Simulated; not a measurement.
Reactions of CH4ClInSe (`[CH3][In]([Cl])[SeH]`).

Gas-phase electronic energies from the program, PBE0-D4/def2-TZVP geometries. CBS: MP2 limit from def2 TZ/QZ plus the TZ coupled-cluster correction, frozen cores. This one scheme is used for every species, atoms too. DFT in def2-TZVPP. No spin–orbit coupling; open shells (•) take unrestricted orbitals. Spin–orbit coupling would lower the free atoms: a little for C, Cl; clearly for Se; strongly for In. def2 core potentials past Kr. For I, In, Se outer-core shells are correlated without core-valence functions, so the limit isn't a true one: a few kJ/mol of doubt a bond, and 10 to 20 or more in all where bonds break to atoms. Scalar relativity is left out up to krypton. One conformer a species, not always the lowest.

```json
{"reaction": "`[CH3][In]([Cl])[SeH]` + `OC1CC1` → `OC1([SeH])CC1` + `[CH3][InH][Cl]`", "PBE0-D4 (kJ/mol)": "149", "PBE-D4 (kJ/mol)": "143", "CCSD(T)/CBS(def2) (kJ/mol)": "152"}
{"reaction": "`[CH3][In]([Cl])[SeH]` + HI → `[CH3][In]([Cl])[I]` + H₂Se", "PBE0-D4 (kJ/mol)": "-33", "PBE-D4 (kJ/mol)": "-30", "CCSD(T)/CBS(def2) (kJ/mol)": "-35"}
{"reaction": "`[CH3][In]([Cl])[SeH]` → C• + Cl• + 4 H• + In• + Se•", "PBE0-D4 (kJ/mol)": "2425", "PBE-D4 (kJ/mol)": "2449", "CCSD(T)/CBS(def2) (kJ/mol)": "2447"}
{"reaction": "`[CH3][In]([Cl])[SeH]` + ethanol → `CC[O][In]([CH3])[Cl]` + H₂Se", "PBE0-D4 (kJ/mol)": "89", "PBE-D4 (kJ/mol)": "80", "CCSD(T)/CBS(def2) (kJ/mol)": "78"}
{"reaction": "`[CH3][In]([Cl])[SeH]` + CH₃NH₂ → `C[NH][In]([CH3])[Cl]` + H₂Se", "PBE0-D4 (kJ/mol)": "111", "PBE-D4 (kJ/mol)": "105", "CCSD(T)/CBS(def2) (kJ/mol)": "102"}
{"reaction": "`[CH3][In]([Cl])[SeH]` + H₂ → `[Cl][InH][SeH]` + CH₄", "PBE0-D4 (kJ/mol)": "-38", "PBE-D4 (kJ/mol)": "-33", "CCSD(T)/CBS(def2) (kJ/mol)": "-30"}
{"reaction": "`[CH3][In]([Cl])[SeH]` → `[CH3][In][Cl]`• + `[SeH]`•", "PBE0-D4 (kJ/mol)": "293", "PBE-D4 (kJ/mol)": "290", "CCSD(T)/CBS(def2) (kJ/mol)": "311"}
{"reaction": "`[CH3][In]([Cl])[SeH]` + `C#CO` → `OC#C[SeH]` + `[CH3][InH][Cl]`", "PBE0-D4 (kJ/mol)": "152", "PBE-D4 (kJ/mol)": "146", "CCSD(T)/CBS(def2) (kJ/mol)": "164"}
{"reaction": "`[CH3][In]([Cl])[SeH]` → `[CH2]` (triplet) + `[Cl][InH][SeH]`", "PBE0-D4 (kJ/mol)": "464", "PBE-D4 (kJ/mol)": "474", "CCSD(T)/CBS(def2) (kJ/mol)": "473"}
{"reaction": "`[CH3][In]([Cl])[SeH]` + CH₃OH → `C[O][In]([CH3])[Cl]` + H₂Se", "PBE0-D4 (kJ/mol)": "92", "PBE-D4 (kJ/mol)": "83", "CCSD(T)/CBS(def2) (kJ/mol)": "83"}
```

Largest T1 diagnostic: 0.016, for `[CH3][In][Cl]`•.

Wall-clock times of runs on species here (2 to 14 atoms): PBE-D4/def2-TZVPP single point (21 runs), 0.1 to 11 s each on 2 to 4 threads, plus one NVIDIA H100 GPU for 2 of the runs; PBE0-D4/def2-TZVPP single point (21 runs), 0.05 to 7.5 s each on 2 to 4 threads, plus one NVIDIA H100 GPU for 2 of the runs; PBE0-D4/def2-TZVP relaxation (21 runs), 0.15 s to 2.4 min each on 2 to 4 threads, plus one NVIDIA H100 GPU for 2 of the runs; CCSD(T)/def2-TZVPP single point (21 runs), 0.1 s to 5.1 min each on 2 to 4 threads, plus one NVIDIA H100 GPU for 2 of the runs; PBE0-D4/def2-TZVP vibrational analysis (17 runs), 0.15 s to 2.4 min each on 2 to 4 threads. They ran on various AMD EPYC, Arm Neoverse and Intel Xeon processors (where recorded). Some hosts and some GPUs were shared, and the program was a development build.
